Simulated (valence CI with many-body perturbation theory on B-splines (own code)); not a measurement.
# Forbidden lines of Rn47+

Level of theory: valence CI with perturbative core correlation (CI+MBPT): three valence electrons over a frozen Dirac-Fock core [Kr], a basis of 7 s, 7 p, 8 d, 6 f, 4 g, 1 h functions for each j, with the one-electron correlation potential Σ1 (screened to all orders), the two-electron term Σ2, the three-electron term Σ3, Breit, model QED; selected single and double excitations, second order for the rest, scaled by the run's own slope (own B-spline code, finite nucleus).

The last digits are not significant, and no measured levels were compared; by estimate large intervals hold to a few tenths of a per cent, small ones and those within an open d or f shell to about a per cent. The list stops below the first excitations out of the core.

Lines 1 to 50 of 51 in falling wavelength, among levels below 1314400 cm⁻¹, chosen from the decays that carry over 1 % of a level's rate. Wavelengths and rates use the calculated energies. Electric multipoles are in the length gauge, E1 and E2 with the static RPA response of the core. Weak lines are less certain than strong ones. Lines between different terms over intervals too small for the method are left out, as are lines whose strength nearly cancels. The highest levels of a list are the least certain.

Levels are named by their leading jj configuration (3d3/2^4 stands for four electrons in 3d with j = 3/2), which in mixed levels can hold well under half, so a name can repeat and another be missing. Letters in brackets count levels of one name in rising energy.

```csv
λ vac (nm),Upper,Lower,Type,A (s⁻¹),Branch %
241.2,(4d3/2^2 4d5/2) J=7/2,(4d3/2^2 4d5/2) J=5/2 [a],M1,8.00e+02,68.4
240.0,(4d3/2^2 4d5/2) J=9/2,(4d3/2^2 4d5/2) J=5/2 [a],E2,2.11e-04,80.4
109.1,(4d3/2^2 4d5/2) J=5/2 [b],(4d3/2^2 4d5/2) J=7/2,M1,8.27e+02,1.5
89.99,(4d3/2^2 4d5/2) J=5/2 [b],(4d3/2^2 4d5/2) J=3/2,M1,3.31e+03,6.0
75.12,(4d3/2^2 4d5/2) J=5/2 [b],(4d3/2^2 4d5/2) J=5/2 [a],M1,1.18e+03,2.2
42.21,(4d5/2^3) J=3/2,(4d3/2 4d5/2^2) J=3/2 [b],M1,3.60e+04,2.7
42.10,(4d3/2 4d5/2^2) J=3/2 [a],(4d3/2^2 4d5/2) J=5/2 [b],M1,2.79e+04,2.2
39.64,(4d3/2 4d5/2^2) J=5/2 [a],(4d3/2^2 4d5/2) J=5/2 [b],M1,1.45e+05,21.3
36.14,(4d5/2^3) J=5/2,(4d3/2 4d5/2^2) J=3/2 [b],M1,8.33e+04,5.4
34.56,(4d3/2 4d5/2^2) J=5/2 [b],(4d3/2^2 4d5/2) J=5/2 [b],M1,1.88e+05,46.7
34.38,(4d3/2 4d5/2^2) J=7/2 [b],(4d3/2^2 4d5/2) J=5/2 [b],M1,4.99e+04,15.6
34.14,(4d3/2 4d5/2^2) J=7/2 [a],(4d3/2^2 4d5/2) J=7/2,M1,2.06e+05,18.9
33.76,(4d5/2^3) J=9/2,(4d3/2 4d5/2^2) J=11/2,M1,4.52e+04,3.6
33.38,(4d3/2^2 4d5/2) J=5/2 [a],(4d3/2^3) J=3/2,M1,6.16e+05,100.0
31.96,(4d3/2 4d5/2^2) J=9/2,(4d3/2^2 4d5/2) J=9/2,M1,4.04e+05,63.4
31.94,(4d3/2 4d5/2^2) J=9/2,(4d3/2^2 4d5/2) J=7/2,M1,2.33e+05,36.5
31.69,(4d5/2^3) J=3/2,(4d3/2 4d5/2^2) J=5/2 [b],M1,4.37e+04,3.3
31.10,(4d3/2^2 4d5/2) J=3/2,(4d3/2^3) J=3/2,M1,4.84e+05,99.9
30.56,(4d3/2 4d5/2^2) J=3/2 [a],(4d3/2^2 4d5/2) J=1/2,M1,1.30e+05,10.5
29.98,(4d5/2^3) J=9/2,(4d3/2 4d5/2^2) J=9/2,M1,5.00e+05,39.6
29.91,(4d3/2 4d5/2^2) J=7/2 [a],(4d3/2^2 4d5/2) J=5/2 [a],M1,8.80e+05,80.9
29.49,(4d3/2 4d5/2^2) J=1/2,(4d3/2^2 4d5/2) J=1/2,M1,7.70e+05,93.6
29.32,(4d3/2^2 4d5/2) J=7/2,(4d3/2^3) J=3/2,E2,3.69e+02,31.6
29.15,(4d3/2^2 4d5/2) J=1/2,(4d3/2^3) J=3/2,M1,1.81e+05,99.3
29.08,(4d3/2 4d5/2^2) J=5/2 [a],(4d3/2^2 4d5/2) J=7/2,M1,2.63e+04,3.9
28.68,(4d3/2 4d5/2^2) J=3/2 [a],(4d3/2^2 4d5/2) J=3/2,M1,7.51e+05,60.5
28.55,(4d3/2 4d5/2^2) J=11/2,(4d3/2^2 4d5/2) J=9/2,M1,2.51e+05,99.8
28.36,(4d5/2^3) J=3/2,(4d3/2 4d5/2^2) J=5/2 [a],M1,4.24e+05,32.1
28.27,(4d5/2^3) J=9/2,(4d3/2 4d5/2^2) J=7/2 [a],M1,7.06e+05,55.9
28.27,(4d5/2^3) J=5/2,(4d3/2 4d5/2^2) J=7/2 [b],M1,1.47e+05,9.5
28.14,(4d5/2^3) J=5/2,(4d3/2 4d5/2^2) J=5/2 [b],M1,2.33e+05,15.0
28.14,(4d5/2^3) J=3/2,(4d3/2 4d5/2^2) J=1/2,M1,3.21e+05,24.3
27.74,(4d3/2 4d5/2^2) J=1/2,(4d3/2^2 4d5/2) J=3/2,M1,4.89e+04,5.9
27.52,(4d3/2 4d5/2^2) J=5/2 [a],(4d3/2^2 4d5/2) J=3/2,M1,4.36e+05,64.0
27.23,(4d5/2^3) J=3/2,(4d3/2 4d5/2^2) J=3/2 [a],M1,4.91e+05,37.1
27.18,(4d3/2 4d5/2^2) J=3/2 [b],(4d3/2^2 4d5/2) J=5/2 [b],M1,4.03e+05,66.8
26.98,(4d3/2 4d5/2^2) J=3/2 [a],(4d3/2^2 4d5/2) J=5/2 [a],M1,3.27e+05,26.4
26.25,(4d3/2 4d5/2^2) J=5/2 [b],(4d3/2^2 4d5/2) J=7/2,M1,1.94e+05,48.2
26.16,(4d3/2 4d5/2^2) J=7/2 [b],(4d3/2^2 4d5/2) J=9/2,M1,1.10e+05,34.2
26.14,(4d3/2 4d5/2^2) J=7/2 [b],(4d3/2^2 4d5/2) J=7/2,M1,1.36e+05,42.4
25.95,(4d3/2 4d5/2^2) J=5/2 [a],(4d3/2^2 4d5/2) J=5/2 [a],M1,7.10e+04,10.4
25.49,(4d5/2^3) J=5/2,(4d3/2 4d5/2^2) J=5/2 [a],M1,3.98e+05,25.6
24.56,(4d5/2^3) J=5/2,(4d3/2 4d5/2^2) J=3/2 [a],M1,4.46e+05,28.8
23.67,(4d3/2 4d5/2^2) J=5/2 [b],(4d3/2^2 4d5/2) J=5/2 [a],M1,1.76e+04,4.3
23.59,(4d3/2 4d5/2^2) J=7/2 [b],(4d3/2^2 4d5/2) J=5/2 [a],M1,2.11e+04,6.6
23.11,(4d3/2^2 4d5/2) J=5/2 [b],(4d3/2^3) J=3/2,M1,4.89e+04,89.1
23.11,(4d3/2^2 4d5/2) J=5/2 [b],(4d3/2^3) J=3/2,E2,6.32e+02,1.2
22.55,(4d5/2^3) J=5/2,(4d3/2 4d5/2^2) J=7/2 [a],M1,2.36e+05,15.2
21.85,(4d3/2 4d5/2^2) J=3/2 [b],(4d3/2^2 4d5/2) J=1/2,M1,9.36e+03,1.6
20.87,(4d3/2 4d5/2^2) J=3/2 [b],(4d3/2^2 4d5/2) J=3/2,M1,6.36e+04,10.5
```

The run behind this took 33 s on one thread of Intel Xeon at 2.3 GHz. The host was shared with other jobs, which can slow a run.
